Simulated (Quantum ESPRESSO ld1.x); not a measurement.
The numbers below are computed, except where a source is named.
Problem. Fm3+, 97 electrons, occupied as [Xe] 4f14 5d10 5f11 6s1 6p6 7p1 (not the ground configuration). Level of theory: scalar-relativistic Kohn-Sham, RPBE, spin-unpolarised, spherical densities, point nucleus (ld1.x of Quantum ESPRESSO 7.5). Some entries of the table are withheld. Estimate them.

orbital,occ.,eigenvalue (eV),<1/r> (bohr^-1)
1s,2,-143038,145.0
2s,2,-27669.4,34.17
2p,6,-22182.5,26.91
3s,2,-7194.38,12.46
3p,6,-5702.14,10.45
3d,10,-4585.26,9.593
4s,2,-1946.62,5.454
4p,6,-1461.73,(1)
4d,10,-1036.12,4.208
4f,14,-605.691,3.869
5s,2,-476.510,2.522
5p,6,-321.321,2.136
5d,10,-175.515,1.797
6s,1,(2),(3)
6p,6,-59.2595,0.8534
5f,11,-42.4073,1.271
6d,0,-27.6054,0.5815
7s,0,(4),0.4472
7p,1,-19.5087,0.3494

Solution. 
(1) 4p <1/r> (bohr^-1): 4.666
(2) 6s eigenvalue (eV): -96.7716
(3) 6s <1/r> (bohr^-1): 1.086
(4) 7s eigenvalue (eV): -27.3685

Cost: the calculation behind this took 1.4 s of wall time on one thread (processor not recorded).
